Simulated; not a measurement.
Consider the isomerisation: `C[CH2][SbH][SH]` → `C[CH](S)[SbH2]`.

Calculated with an electronic-structure code (gas phase, PBE0-D4/def2-TZVP geometries, no zero-point term in ΔE). CBS: MP2 limit from def2 TZ/QZ plus the TZ coupled-cluster correction, frozen cores. Elements past krypton have def2 core potentials. For Sb outer-core shells are correlated without core-valence functions, which leaves a few kJ/mol of doubt a bond. Each species was taken in one conformer, which may not be the lowest.

```csv
species,MP2/def2-TZVPP energy (Eh)
`C[CH2][SbH][SH]`,-717.54830
`C[CH](S)[SbH2]`,-717.51064
```

Q: Work out ΔE.

A: ΔE = (-717.51064) − (-717.54830) = 0.03766 Eh = +1.02 eV. CCSD(T)/CBS gives +1.07 eV.

Largest T1 diagnostic among the species: 0.012.

The D4 term adds −0.05 eV with B3LYP and −0.03 eV with PBE0; it sums over pairs of atoms, weighted by their polarisabilities, and B3LYP, whose exchange is more repulsive, gets the larger term. In def2-TZVPP, CCSD(T) changes the Hartree–Fock value by −0.15 eV (the triples alone add −0.02 eV) and MP2 changes it by −0.13 eV.

B3LYP here is the variant with VWN-RPA as its local correlation; programs differ in this.

Wall times of runs on species here (11 atoms): PBE0-D4/def2-TZVPP single point (2 runs), 2.9 to 3.4 s each; PBE0-D4/def2-TZVP relaxation (2 runs), 30 to 31 s each; CCSD(T)/def2-TZVPP single point (2 runs), 3 to 3.8 min each. They ran on 4 threads of Arm Neoverse V1 or Arm Neoverse V2. The hosts were shared, so the times are rough. The program was a development build.
